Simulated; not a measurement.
Values are calculated unless marked as measured or tabulated.
Species: Cf0.25+. Configuration: [Rn] 5f(up 5, down 5) 7s(up 1, down 0.75) (fractional occupations, a model configuration). Level of theory: scalar-relativistic Kohn-Sham, LDA (Slater exchange, Perdew-Wang correlation), spin-polarised, spherical densities, finite nucleus; Fermi nuclear charge, rms radius 5.84 fm (estimated from 0.836 A^(1/3) + 0.57 fm) (a radial shooting solver on a logarithmic mesh with Libxc functionals).

Normalised radial functions P(r) = r R(r), r in bohr:

| r | 6p down | 7s down |
|---|---|---|
| 0.001571 | 0.0056 | 0.0314 |
| 0.002163 | 0.0093 | 0.0363 |
| 0.002979 | 0.0151 | 0.0404 |
| 0.004102 | 0.0245 | 0.0427 |
| 0.005649 | 0.0390 | 0.0412 |
| 0.00778 | 0.0604 | 0.0338 |
| 0.01071 | 0.0898 | 0.0180 |
| 0.01475 | 0.1255 | -0.0066 |
| 0.02032 | 0.1590 | -0.0363 |
| 0.02798 | 0.1705 | -0.0596 |
| 0.03853 | 0.1297 | -0.0575 |
| 0.05307 | 0.0141 | -0.0149 |
| 0.07308 | -0.1473 | 0.0541 |
| 0.1014 | -0.2339 | 0.0874 |
| 0.1397 | -0.0936 | 0.0189 |
| 0.1924 | 0.2106 | -0.0991 |
| 0.2649 | 0.3088 | -0.0932 |
| 0.3649 | -0.0504 | 0.0804 |
| 0.5025 | -0.4573 | 0.1674 |
| 0.692 | -0.2595 | -0.0270 |
| 0.9529 | 0.4304 | -0.2554 |
| 1.312 | 0.8893 | -0.1744 |
| 1.807 | 0.7994 | 0.1772 |
| 2.489 | 0.4376 | 0.4988 |
| 3.427 | 0.1503 | 0.5795 |
| 4.72 | 0.0300 | 0.4296 |
| 6.5 | 0.0030 | 0.2047 |
| 8.951 | 0.0001 | 0.0571 |
| 12.33 | 0.0000 | 0.0082 |

6p down: eigenvalue -25.928 eV, 4 radial nodes at r = 0.0547, 0.155, 0.353, 0.788 bohr, <r> = 1.66 bohr, 90 % of the charge inside 2.42 bohr. 7s down: eigenvalue -5.399 eV, 6 radial nodes at r = 0.0137, 0.0571, 0.147, 0.320, 0.671, 1.56 bohr, <r> = 3.80 bohr, 90 % of the charge inside 5.60 bohr.

Time and hardware: the run behind this needed 0.34 s of wall time on one thread (processor not recorded).
